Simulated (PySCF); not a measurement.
**How the electrostatic solvation energy scales with the dielectric constant**

System: C₂H₈N₂Si, singlet, at a GFN2-xTB geometry. Level: M062X/6-31G (PySCF). Sums are taken with unrounded values, so a last digit can differ.

IEF-PCM at a fixed geometry gives E(solvent) - E(gas) = -8.29 kcal/mol in water (ε = 78.3553). Other solvents: 2-propanol (ε = 19.264), dichloromethane (ε = 8.93), tetrahydrofuran (ε = 7.4257).

Estimate the other solvents by scaling with f(ε) = (ε - 1)/(2ε + 1) (Onsager, for a dipole).

f = 0.4905 for water; each estimate is -8.29 × f(ε)/0.4905.
| solvent | f(ε) | estimate (kcal/mol) | IEF-PCM run (kcal/mol) |
|---|---|---|---|
| 2-propanol | 0.4621 | -7.81 | -7.73 |
| dichloromethane | 0.4205 | -7.10 | -6.93 |
| tetrahydrofuran | 0.4054 | -6.85 | -6.65 |
The scaling leaves out higher multipoles, the cavity's shape and the solute's polarisation. Cavity and dispersion terms are in neither column.
